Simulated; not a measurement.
The structure below was handed to an optimiser as a first guess. CH3AlO, drawn as [CH2]1[O][AlH]1.

```xyz
6

C     -0.7514    -0.0449     0.1186
Al     1.1447     0.2552     0.0345
O     -0.3679     0.9864    -0.7585
H     -1.3113     0.3552     0.9888
H     -1.1767    -0.9052    -0.4378
H      2.4625    -0.6467     0.0545
```
Charge 0, spin multiplicity 1.

Method: PBE/def2-TZVP, restricted as run.

After 9 energy evaluations the energy has fallen by 78.3 kJ/mol and the intended bonds are there. The end point (Cs): minimum.

Final geometry:
```xyz
6

C     -0.8130    -0.0988     0.1493
Al     1.0808    -0.1223     0.0159
O     -0.1004     0.8870    -0.7413
H     -1.3541     0.3907     0.9696
H     -1.4656    -0.7787    -0.4138
H      2.6521    -0.2779     0.0204
```

Another start of this set ends 164.1 kJ/mol lower at this level (C[O][Al]; C3v). Bonds are judged by distance (1.2 times the sum of covalent radii, 1.32 for bridging hydrogen, 1.5 where pieces are held stiffly; atoms across a flat four-ring of two O, N, S or halogen bridges, and doubly bridged s-block atoms, are not joined).
